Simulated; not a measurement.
Frontier orbitals of `[CH3][Nb]([CH3])([CH3])=[O]`.

Charge 0, multiplicity 1. Correlated methods include outer-core shells of Nb, which these sets cover unevenly. Nb: def2 effective core potential. All single points use the PBE0-D4/def2-TZVP geometry. Basis def2-TZVPP.

```tsv
functional	HOMO (eV)	LUMO (eV)
revPBE	-6.63	-2.36
```

(1) Give HOMO and LUMO (eV) with LDA (SPW92), PBE, BLYP, r2SCAN, B97M-V, PBE0, B3LYP, r2SCANh, r2SCAN0, HSE06 (plane-wave form), BHLYP, CAM-B3LYP, LC-ωPBE, ωB97X-V, ωB97M-V, HF. (Estimate.)

Results:

(1) The program gave:
```
             functional    HOMO   LUMO
            LDA (SPW92)   -6.82  -2.69
                    PBE   -6.69  -2.46
                   BLYP   -6.57  -2.37
                 r2SCAN   -6.97  -2.28
                 B97M-V   -7.07  -2.28
                   PBE0   -8.05  -1.56
                  B3LYP   -7.82  -1.82
                r2SCANh   -7.48  -1.95
                r2SCAN0   -8.24  -1.46
HSE06 (plane-wave form)   -7.64  -1.94
                  BHLYP   -9.32  -0.57
              CAM-B3LYP   -9.48  -0.48
                LC-ωPBE  -10.89   0.72
                ωB97X-V  -10.52   0.61
                ωB97M-V  -10.41   0.49
                     HF  -11.34   1.64
```

B3LYP here is the variant with VWN-RPA as its local correlation; programs differ in this. LC-ωPBE has ω = 0.4 bohr⁻¹. Positive LUMOs are unbound and depend on the basis.

Wall-clock times of runs on this molecule (14 atoms): LC-wPBE/def2-TZVPP single point, 4.2 s; PBE0-D4/def2-TZVPP single point, 4.4 s; wB97X-V/def2-TZVPP single point, 13 s; wB97M-V/def2-TZVPP single point, 19 s; PBE0-D4/def2-TZVP relaxation, 2 min; PBE0-D4/def2-TZVP vibrational analysis, 4.3 min. They ran on 4 threads of Arm Neoverse V1. The hosts were shared, so the times are rough. The program was a development build.
